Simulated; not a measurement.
Calculated with an electronic-structure code (gas phase, PBE0-D4/def2-TZVP geometries, no zero-point term in ΔE). CBS: MP2 limit from def2 TZ/QZ plus the TZ coupled-cluster correction, frozen cores. Functionals use def2-TZVPP. B3LYP here is the variant with VWN-RPA as its local correlation; programs differ in this. Scalar relativity is left out up to krypton. One conformer a species, not always the lowest.

Consider the ligand exchange at the Si–C bond: `[SiH3]C[O][ZnH]` + `CNCS` → `CNCS[SiH3]` + `C[O][ZnH]`.

| level | ΔE (kJ/mol) | difference from CCSD(T)/CBS |
| --- | --- | --- |
| PBE-D4 | -81.9 | -2.1 |
| r2SCAN-D4 | -84.7 | -4.9 |
| B3LYP-D4 | -82.3 | -2.5 |
| ωB97X-V | -78.3 | 1.5 |
| B2PLYP | -82.5 | -2.7 |
| PBE | -81.3 | -1.5 |
| r2SCAN | -84.4 | -4.6 |
| PBE0 | -81.9 | -2.1 |
| B3LYP | -81.3 | -1.5 |
| HF/def2-TZVPP | -84.2 | -4.4 |
| SCS-MP2/def2-TZVPP | -82.8 | -3.0 |
| CCSD/def2-TZVPP | -77.8 | 2.0 |
| HF/def2-QZVPP | -83.7 | -3.9 |
| HF/CBS(def2) | -83.6 | -3.8 |
| MP2/CBS(def2) | -87.0 | -7.2 |
| CCSD/CBS(def2) | -79.3 | 0.5 |
| CCSD(T)/CBS | -79.8 | 0 |

Largest T1 diagnostic among the species: 0.017.

Wall-clock times of runs on species here (7 to 14 atoms): PBE-D4/def2-TZVPP single point (4 runs), 1.8 to 2.9 s each; CCSD(T)/def2-TZVPP single point (2 runs), 4.9 to 7.1 min each. They ran on 2 to 4 threads of various AMD EPYC, Arm Neoverse and Intel Xeon processors. The hosts were shared, and the program was a development build.
